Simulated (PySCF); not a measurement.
## C2H9AlGeO4

The system: C2H9AlGeO4, a molecule; neutral, singlet. The structure, one conformer, was relaxed in the gas phase by PBE0-D3(BJ)/def2-SVP. No frequency run checks that it is a minimum.

SMILES: [CH3][Al]([CH3])[O][Ge]([OH])([OH])[OH]

Coordinates in Å:
```
O1     -0.357    1.015   -3.281
Ge2     0.376    0.135   -1.943
O3      0.010   -1.588   -1.930
O4      2.115    0.279   -2.158
O5     -0.246    0.769   -0.453
Al6    -0.348    0.172    1.169
C7      0.712   -1.399    1.616
C8     -1.517    1.183    2.355
H9     -1.193    1.415   -3.016
H10     0.583   -2.080   -2.528
H11     2.342    1.075   -2.652
H12     1.774   -1.123    1.742
H13     0.390   -1.902    2.542
H14     0.668   -2.123    0.786
H15    -1.314    0.989    3.420
H16    -2.572    0.914    2.172
H17    -1.434    2.267    2.178
```

Shieldings: GIAO PBE0/pcSseg-1. Shifts are against computed references at the same level: C TMS (σ 184.4 ppm), H TMS (σ 31.27 ppm). Core levels by delta-SCF with SCAN, pcX-2 on the ionised atom and pcseg-1 elsewhere, spin-free X2C (2p3/2 is the spin-free 2p value less a third of a first-order spin-orbit splitting); from the vacuum level, for chosen atoms.

(1) Give the NMR and core-level values of the distinct atoms.

(2) Which of O1, O3, O4, O5 holds its core electrons tightest, and by how much against the loosest?

(3) By CAM-B3LYP/def2-SVPD (TDDFT singlets, Tamm-Dancoff triplets, ionisation by delta-SCF), where does absorption start, and what does vertical ionisation take?

Answers

(1) 
```tsv
atoms	bonded to	σ (ppm)	δ (ppm)	core level (eV)
O1	1 Ge + 1 H	284.8	-	1s 538.31
Ge2	4 O	1348.1	-	-
O3	1 Ge + 1 H	280.6	-	1s 538.30
O4	1 Ge + 1 H	287.1	-	1s 538.39
O5	1 Al + 1 Ge	219.3	-	1s 537.05
Al6	2 C + 1 O	341.8	-	2p3/2 79.94
C7	1 Al + 3 H	194.0	-9.6	-
C8	1 Al + 3 H	195.3	-10.9	-
H9	1 O	29.92	1.35	-
H10	1 O	29.83	1.44	-
H11	1 O	29.86	1.40	-
H12 H13 H14	1 C	31.43	-0.16	-
H15 H16 H17	1 C	31.61	-0.34	-
```

Values are those of this one static structure, with the three H of a rotating XH3 group averaged; atoms that internal rotation interchanges would show their mean in an NMR spectrum.

(2) O4 (bonded to 1 Ge + 1 H), by 1.34 eV over O5 (bonded to 1 Al + 1 Ge).

(3) The first singlet with intensity lies at 6.55 eV (f 0.146); what lies below it is dark. The lowest singlet lies at 6.13 eV (f 0.000), the strongest of the first 6 at 7.82 eV (f 0.169), the lowest triplet at 5.82 eV; vertical ionisation takes 9.89 eV.

Shieldings and excitations lack spin-orbit coupling, which matters at and next to atoms heavier than Zn.

Run times: 3 timed runs behind this (inputs of 17 atoms) took 50 s to 3.8 min of wall time each, on one thread of Arm Neoverse V1. Among them: PBE0/pcSseg-1 NMR shielding, 50 s; TDDFT CAM-B3LYP/def2-SVPD, 3.8 min. Each time covers all that its run computed. The hosts were shared, so the times are rough.
